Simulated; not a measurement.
The numbers below are computed, except where a source is named.
Isoelectronic series with 4 electrons, each ion in its NIST ground configuration. Level of theory: scalar-relativistic Kohn-Sham, PBEsol, spin-polarised, spherical densities, finite nucleus; Fermi nuclear charge, rms radius of each element as measured or else 0.836 A^(1/3) + 0.57 fm (a radial shooting solver on a logarithmic mesh with Libxc functionals). Total energies (hartree) and mean radii <r> (bohr) (* marks an orbital that is empty in some or all of the ions):

ion     configuration  E (hartree)     3s*      2p*       2s       1s
Xe50+        [He] 2s2  -3714.45134  0.2500  0.09344   0.1084  0.02654
La53+        [He] 2s2   -4165.7284  0.2351  0.08804   0.1018  0.02497
Nd56+        [He] 2s2   -4647.1389  0.2217  0.08318  0.09591  0.02354
Eu59+        [He] 2s2   -5159.7188  0.2095  0.07879  0.09054  0.02223
Dy62+        [He] 2s2   -5704.7053  0.1984  0.07479  0.08564  0.02104
Tm65+        [He] 2s2   -6283.4591  0.1883  0.07114  0.08112  0.01994
Hf68+        [He] 2s2   -6897.3693  0.1789  0.06779  0.07696  0.01892
Re71+        [He] 2s2   -7548.2155  0.1703  0.06470  0.07309  0.01798
Pt74+        [He] 2s2   -8237.7833  0.1622  0.06185  0.06949  0.01709
Tl77+        [He] 2s2   -8968.2054  0.1547  0.05920  0.06613  0.01627
Po80+        [He] 2s2   -9741.7698  0.1477  0.05673  0.06297  0.01549
Fr83+        [He] 2s2  -10561.0667  0.1411  0.05443  0.05999  0.01475
Th86+        [He] 2s2  -11429.3156  0.1349  0.05227  0.05718  0.01406
Np89+        [He] 2s2  -12350.4846  0.1290  0.05025  0.05451  0.01340
Cm92+        [He] 2s2  -13327.5980  0.1235  0.04835  0.05197  0.01276
Es95+        [He] 2s2  -14365.9042  0.1182  0.04656  0.04954  0.01216
No98+        [He] 2s2  -15470.4097  0.1131  0.04486  0.04722  0.01158
Db101+       [He] 2s2  -16647.1627  0.1082  0.04326  0.04498  0.01102
Hs104+       [He] 2s2  -17904.4333  0.1036  0.04174  0.04283  0.01048

Time and hardware: 19 timed runs behind this took 0.05 to 0.06 s of wall time each (median 0.06 s), on one thread (processor not recorded).
